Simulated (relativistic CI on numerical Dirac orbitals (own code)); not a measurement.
## Level scheme of Sg⁸⁹⁺

Calculated at this level of theory: Dirac-Coulomb-Breit CI, orbitals from a KLI potential per configuration, model QED, unscaled Slater integrals (own radial code, finite nucleus).

CI space (outside the closed core [Ne]): 3s2.3p5, 3s2.3p4.3d, 3s.3p6, 3s.3p5.3d, 3s.3p4.3d2, 3p6.3d, 3s2.3p4.4s, 3s2.3p3.3d.4p, 3s2.3p4.4p, 3s.3p4.3d.4s, 3p6.4s, 3s2.3p4.4d, 3s2.3p4.4f, 3p6.4p, 3s.3p5.4s, 3s.3p5.4p, 3p5.3d.4p, 3s.3p5.4d, 3s.3p5.4f, 3s2.3p4.5s, 3s2.3p3.4s.4p, 3s2.3p4.5p, 3s2.3p4.5d, 3s2.3p4.5f, 3s2.3p4.5g, 3s.3p4.4s2, 3s2.3p4.6s, 3s.3p5.5s, 3s2.3p3.3d2, 3s2.3p2.3d3, 3s.3p3.3d3, 3s2.3p2.3d2.4s, 3s2.3p2.3d2.4p, 3s2.3p2.3d2.4d, 3p5.3d2, 3p4.3d3, 3p4.3d2.4s, 3p4.3d2.4p, 3p4.3d2.4d, 3s2.3p3.3d.4s, 3s.3p3.3d2.4s, 3s2.3p2.3d.4s2, 3s2.3p2.3d.4s.4p, 3s2.3p2.3d.4s.4d, 3p5.3d.4s, 3p4.3d.4s2, 3p4.3d.4s.4p, 3p4.3d.4s.4d, 3s2.3p3.4s2, 3s.3p3.3d.4s2, 3s2.3p2.4s2.4p, 3s2.3p2.4s2.4d, 3s2.3p3.4p2, 3s2.3p2.3d.4p2, 3s.3p3.3d.4p2, 3s2.3p2.4s.4p2, 3s2.3p2.4p3, 3s2.3p2.4p2.4d. Double excitations out of closed p, d and f shells are left out; levels of such configurations are missing from the list, as are those of other unlisted configurations, and high levels can miss mixing partners. These lack a partner that the ground configuration has and come out too high: 3s2.3p4.4f, 3s.3p5.4p, 3s.3p5.4d, 3s.3p5.4f, 3s2.3p4.5s.

The lowest level is 3s2.3p5 2P°_3/2, with 100 % of that term; Hund's rules for 3s2.3p5 give 2P° with J = 3/2, in agreement.

```
No.  Configuration  Term     J   E (eV)    %  Landé g  Lifetime (s)         jj configuration (%)
  1        3s2.3p5   2P°   3/2     0.00  100    1.303                              3p3/2^3 (100)
  2     3s2.3p4.3d    2D   3/2   378.17   34    1.155      1.37e-10          3p3/2^2 3d3/2 (100)
  3     3s2.3p4.3d    4D   5/2   389.22   31    1.122      4.63e-11           3p3/2^2 3d3/2 (99)
  4     3s2.3p4.3d    2F   7/2   390.44   38    1.077      4.27e-02          3p3/2^2 3d3/2 (100)
  5     3s2.3p4.3d    4P   1/2   390.66   53    1.794      1.63e-11          3p3/2^2 3d3/2 (100)
  6     3s2.3p4.3d    2D   3/2   424.47   65    0.809      8.82e-11          3p3/2^2 3d3/2 (100)
  7    3s2.3p3.3d2   4F°   3/2   780.24   27    0.883      2.29e-11          3p3/2 3d3/2^2 (100)
  8    3s2.3p3.3d2   2F°   5/2   790.85   25    0.962      1.54e-11          3p3/2 3d3/2^2 (100)
  9    3s2.3p3.3d2   2G°   7/2   791.07   27    1.005      3.22e-11          3p3/2 3d3/2^2 (100)
 10    3s2.3p3.3d2   4D°   1/2   792.11   48    0.216      9.49e-12          3p3/2 3d3/2^2 (100)
 11     3s2.3p4.3d    2F   7/2   793.82   49    1.227      2.66e-09          3p3/2^2 3d5/2 (100)
 12     3s2.3p4.3d    4F   9/2   795.63   67    1.231      2.71e-09          3p3/2^2 3d5/2 (100)
 13     3s2.3p4.3d    2P   1/2   812.59   64    1.048      9.99e-13          3p3/2^2 3d5/2 (100)
 14    3s2.3p3.3d2   2P°   3/2   834.53   24    1.307      1.62e-11           3p3/2 3d3/2^2 (99)
 15     3s2.3p4.3d    2D   5/2   843.63   57    1.186      3.08e-10          3p3/2^2 3d5/2 (100)
 16     3s2.3p4.3d    2P   3/2   854.56   45    1.190      2.77e-13          3p3/2^2 3d5/2 (100)
 17     3s2.3p4.3d    2D   5/2   860.76   64    1.189      1.97e-13           3p3/2^2 3d5/2 (99)
 18    3s2.3p3.3d2   4G°   9/2  1189.42   33    1.149      3.69e-11      3p3/2 3d3/2 3d5/2 (100)
 19    3s2.3p3.3d2   4F°   7/2  1198.16   22    1.188      3.31e-12      3p3/2 3d3/2 3d5/2 (100)
 20    3s2.3p2.3d3    4F   3/2  1209.44   32    0.749      7.07e-12        3p1/2^2 3d3/2^3 (100)
 21    3s2.3p3.3d2   2H°  11/2  1217.07   43    1.109      7.26e-11      3p3/2 3d3/2 3d5/2 (100)
 22    3s2.3p3.3d2   4D°   3/2  1217.51   34    1.061      5.87e-13      3p3/2 3d3/2 3d5/2 (100)
 23    3s2.3p3.3d2   2F°   5/2  1217.59   24    1.134      6.47e-13      3p3/2 3d3/2 3d5/2 (100)
 24    3s2.3p3.3d2   4P°   1/2  1218.37   40    1.571      6.27e-13      3p3/2 3d3/2 3d5/2 (100)
 25    3s2.3p3.3d2   4D°   5/2  1219.09   27    1.326      1.91e-12      3p3/2 3d3/2 3d5/2 (100)
 26    3s2.3p3.3d2   2F°   7/2  1226.54   31    1.071      7.04e-13      3p3/2 3d3/2 3d5/2 (100)
 27    3s2.3p3.3d2   2G°   7/2  1245.72   24    1.097      2.46e-13       3p3/2 3d3/2 3d5/2 (99)
 28    3s2.3p3.3d2   2D°   5/2  1246.06   26    1.164      2.60e-13       3p3/2 3d3/2 3d5/2 (99)
 29    3s2.3p3.3d2   2P°   3/2  1252.86   23    1.316      2.43e-13       3p3/2 3d3/2 3d5/2 (99)
 30    3s2.3p3.3d2   2G°   9/2  1253.64   39    1.061      2.26e-13      3p3/2 3d3/2 3d5/2 (100)
 31    3s2.3p3.3d2   2D°   3/2  1267.54   27    1.044      3.26e-13       3p3/2 3d3/2 3d5/2 (99)
 32    3s2.3p3.3d2   2F°   5/2  1276.06   47    0.922      3.26e-13      3p3/2 3d3/2 3d5/2 (100)
 33    3s2.3p3.3d2   2P°   1/2  1281.40   49    0.655      3.30e-13      3p3/2 3d3/2 3d5/2 (100)
 34    3s2.3p3.3d2   4G°  11/2  1622.99   45    1.201      6.90e-13          3p3/2 3d5/2^2 (100)
 35    3s2.3p2.3d3    4F   5/2  1628.36   33    1.045      3.91e-13  3p1/2^2 3d3/2^2 3d5/2 (100)
 36    3s2.3p2.3d3    4P   3/2  1638.21   19    1.126      3.73e-13  3p1/2^2 3d3/2^2 3d5/2 (100)
 37    3s2.3p3.3d2   2D°   5/2  1640.12   31    1.196      4.57e-13          3p3/2 3d5/2^2 (100)
 38    3s2.3p2.3d3    2H   9/2  1641.58   28    0.999      3.62e-13  3p1/2^2 3d3/2^2 3d5/2 (100)
 39    3s2.3p3.3d2   2F°   7/2  1644.07   32    1.214      5.40e-13          3p3/2 3d5/2^2 (100)
 40    3s2.3p2.3d3    2G   7/2  1644.56   26    1.007      3.61e-13  3p1/2^2 3d3/2^2 3d5/2 (100)
 41    3s2.3p2.3d3    4P   1/2  1647.17   31    1.740      3.63e-13  3p1/2^2 3d3/2^2 3d5/2 (100)
 42    3s2.3p3.3d2   4F°   9/2  1649.17   42    1.195      2.29e-13          3p3/2 3d5/2^2 (100)
 43    3s2.3p3.3d2   2P°   1/2  1671.47   48    0.990      1.92e-13          3p3/2 3d5/2^2 (100)
 44    3s2.3p2.3d3    2D   5/2  1690.94   26    1.170      3.46e-13  3p1/2^2 3d3/2^2 3d5/2 (100)
 45    3s2.3p3.3d2   2F°   7/2  1694.59   35    1.171      1.37e-13           3p3/2 3d5/2^2 (99)
```

Energies count from the lowest computed level; ° marks odd parity; lifetimes are radiative, by E1, M1, E2, M2, E3 decay to levels of this space only. Filled j subshells are mostly left out of the jj labels.

The mean weight of the leading LS term, summed over parents, in these 45 levels is 39 %, and that of the leading jj configuration (from the same eigenvectors) 100 %, so jj coupling describes them better and the LS labels are nominal.

At this charge energies of transitions that change n are usually good to better than 1 %, and those within a shell (Δn = 0) to a few per cent.

LS names give the leading component of a level, which can be under half, so a name can repeat, a term be missing and a line seem to break the LS rules.

Timing: the calculation behind this took 23 s (wall time) on one thread of Arm Neoverse N1. The host was shared with other jobs.
